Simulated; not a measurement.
Species: the actinium ion Ac11+. Configuration: [Xe] 4f14 5d10 (the NIST ground configuration). Method: scalar-relativistic Kohn-Sham, LB94 model potential, spin-polarised, spherical densities, finite nucleus; Fermi nuclear charge, rms radius 5.6697 fm; computed with a radial shooting solver on a logarithmic mesh with Libxc functionals.

X-ray form factor f0, the Fourier transform of the density (f0(0) = 78):

| sin(theta)/lambda (1/angstrom) | f0 (electrons) |
|---|---|
| 0.05 | 77.619 |
| 0.1 | 76.501 |
| 0.15 | 74.716 |
| 0.2 | 72.372 |
| 0.25 | 69.602 |
| 0.3 | 66.546 |
| 0.4 | 60.111 |
| 0.5 | 53.937 |
| 0.6 | 48.498 |
| 0.8 | 40.067 |
| 1 | 33.912 |
| 1.25 | 27.822 |
| 1.5 | 22.963 |
| 2 | 16.794 |

Timing: the run behind this needed 0.3 s (wall time) on one thread (processor not recorded).
